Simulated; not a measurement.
All-electron atom: Ra50+ in [Kr] 4d2. Method: scalar-relativistic Kohn-Sham, BLYP, spin-polarised, spherical densities, finite nucleus; open shells are filled with parallel spins first (spin-orbit coupling, left out, can overturn this in heavy ions); Fermi nuclear charge, rms radius 5.7211 fm; computed with a radial shooting solver on a logarithmic mesh with Libxc functionals.

Normalised radial functions P(r) = r R(r), r in bohr:

r          3d down  4p down  4d down
0.0005693   0.0000   0.0042   0.0000
0.0008291   0.0001   0.0078   0.0000
0.001217    0.0001   0.0144   0.0001
0.001773    0.0004   0.0264   0.0003
0.002603    0.0011   0.0488   0.0007
0.003791    0.0029   0.0882   0.0019
0.005566    0.0081   0.1585   0.0054
0.008106    0.0216   0.2731   0.0143
0.0119      0.0575   0.4518   0.0379
0.01733     0.1444   0.6798   0.0947
0.02545     0.3473   0.8904   0.2261
0.03706     0.7495   0.8812   0.4799
0.05441     1.4371   0.3747   0.8847
0.07925     2.2548  -0.6136   1.2574
0.1164      2.7320  -1.3051   1.1053
0.1695      2.2838  -0.4430  -0.0505
0.2488      1.1222   1.5154  -1.6342
0.3624      0.2690   1.9771  -1.8967
0.532       0.0211   0.7706  -0.7968
0.7748      0.0004   0.0855  -0.1063
1.138       0.0000   0.0015  -0.0026
1.657       0.0000   0.0000  0.0000

3d down: eigenvalue -5626.6 eV, 0 radial nodes, <r> = 0.143 bohr, 90 % of the charge inside 0.221 bohr. 4p down: eigenvalue -3045.9 eV, 2 radial nodes at r = 0.0636, 0.185 bohr, <r> = 0.327 bohr, 90 % of the charge inside 0.467 bohr. 4d down (empty): eigenvalue -2742.4 eV, 1 radial node at r = 0.167 bohr, <r> = 0.324 bohr, 90 % of the charge inside 0.472 bohr.

Time and hardware: the calculation behind this took 0.19 s (wall time) on one thread (processor not recorded).
